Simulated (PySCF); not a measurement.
Gas-phase reaction: 2 GeH2 + 3 C4H8 (1-butene) = 2 CH3GeH3 + 2 C5H8 (cyclic)

Computed with PySCF and rigid-rotor harmonic-oscillator thermochemistry at 1 bar. S°(298 K) at PBE0/def2-TZVP differs from the NASA 1993 table for C4H8 (1-butene) (-15 J/mol/K); whether the harmonic model or the table's entry is off was not settled. † marks an energy on the PBE0/def2-TZVP geometry and frequencies; other levels use their own. CCSD(T) freezes the core. 6-31G* has spherical d functions here. All species are closed-shell singlets. B3LYP is the form with VWN-RPA correlation. Ge: all electrons, no relativistic terms. GeH2: computed as isolated molecules; such fragments, hydroxides, amides, oligomers or adducts are transient or little studied in the gas. CCSD(T) isn't extrapolated to the basis-set limit. The harmonic model lacks anharmonicity and excited electronic states, which grow with temperature; levels with a mode under 35 cm⁻¹ are left out. Internal rotation in C4H8 (1-butene), CH3GeH3 is treated as a harmonic vibration of one conformer, which makes the entropy rough.

ΔH° and ΔS° at 298 K: B3LYP/def2-TZVP† -305 kJ, -201 J/K; CCSD(T)/def2-SVP† -357 kJ, -201 J/K; HF/6-31G* -311 kJ, -203 J/K.

**Question.** With the heat capacities included, give log10 K (1 bar) at 600, 1200, 1600, 1800, 2000 K from B3LYP/def2-TZVP†, CCSD(T)/def2-SVP†, HF/6-31G*.

**Answer.** 
```csv
T (K),B3LYP/def2-TZVP†,CCSD(T)/def2-SVP†,HF/6-31G*
600,16.0,20.5,16.4
1200,2.8,5.1,2.9
1600,-0.3,1.3,-0.3
1800,-1.4,0.1,-1.4
2000,-2.2,-0.8,-2.2
```
